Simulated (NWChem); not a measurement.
```tsv
	SMILES	formula	geometry optimised at
A	Cl[SiH]1COC1	C2H5ClOSi	PBE0/def2-SVP
B	[Cl][Ta]([Cl])([Cl])([Cl])[Cl]	TaCl5	PBE-D3(BJ)/def2-SVP
C	C1=C[SiH2]C=N1	C3H5NSi	PBE0/def2-SVP
D	C1O[Si@@H]([SiH2]1)O	CH6O2Si2	PBE0/def2-SVP
```

**Question.** Rank by dipole moment, lowest first, as NWChem gives it at Hartree-Fock/def2-SVP; def2 core potentials past Kr. Flexible species stand in one conformer each, which need not be the lowest.

**Answer.** B (0.00 D), A (0.78 D), C (1.72 D), D (2.59 D)
